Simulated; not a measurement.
Problem. Th6+, 84 electrons, occupied as [Kr] 4d10 4f14 5s2 5p5 5d10 6s2 6p5 (not the ground configuration). Calculated with a radial shooting solver on a logarithmic mesh with Libxc functionals: scalar-relativistic Kohn-Sham, PBE, spin-polarised, spherical densities, finite nucleus; open shells are filled with parallel spins first (spin-orbit coupling, left out, can overturn this in heavy ions); Fermi nuclear charge, rms radius 5.7848 fm. Some entries of the table are withheld. Estimate them.

orbital  occ.  eigenvalue (hartree)  <1/r> (bohr^-1)  <r^2> (bohr^2)
1s up       1             -4041.962            117.9       0.0002786
1s down     1             -4041.951            117.9       0.0002786
2s up       1             -751.8878            27.78        0.004174
2s down     1             -751.8821            27.78        0.004174
2p up       3             -630.1442            23.49        0.003689
2p down     3             -630.1355            23.49        0.003689
3s up       1             -190.5314            10.26         0.02673
3s down     1             -190.5246            10.26         0.02673
3p up       3             -156.5160            9.045         0.02842
3p down     3             -156.5084            9.045         0.02842
3d up       5             -125.8924            8.414         0.02363
3d down     5             -125.8849            8.414         0.02363
4s up       1             -49.95254            4.470          0.1241
4s down     1             -49.94113            4.470          0.1241
4p up       3             -38.82004            3.955          0.1441
4p down     3             -38.80839            3.955          0.1441
4d up       5             -27.24074            3.572          0.1579
4d down     5             -27.22773            3.573          0.1578
4f up       7             -14.84505            3.224          0.1604
4f down     7             -14.83054            3.226          0.1602
5s up       1             -13.05282            2.005          0.5378
5s down     1             -13.00365            2.006          0.5380
5p up       3                   (1)            1.742          0.6781
5p down     2                   (2)            1.741          0.6789
5d up       5              -5.89473            1.451          0.9367
5d down     5              -5.85086            1.449          0.9382
6s up       1              -3.97916           0.9073           2.352
6s down     1              -3.94144           0.9084           2.353
6p up       3              -3.03073           0.7670             (3)
6p down     2              -2.99178           0.7661             (4)

Solution. 
(1) 5p up eigenvalue (hartree): -9.62272
(2) 5p down eigenvalue (hartree): -9.57426
(3) 6p up <r^2> (bohr^2): 3.187
(4) 6p down <r^2> (bohr^2): 3.203

Cost: the calculation behind this took 0.34 s on one thread (processor not recorded).
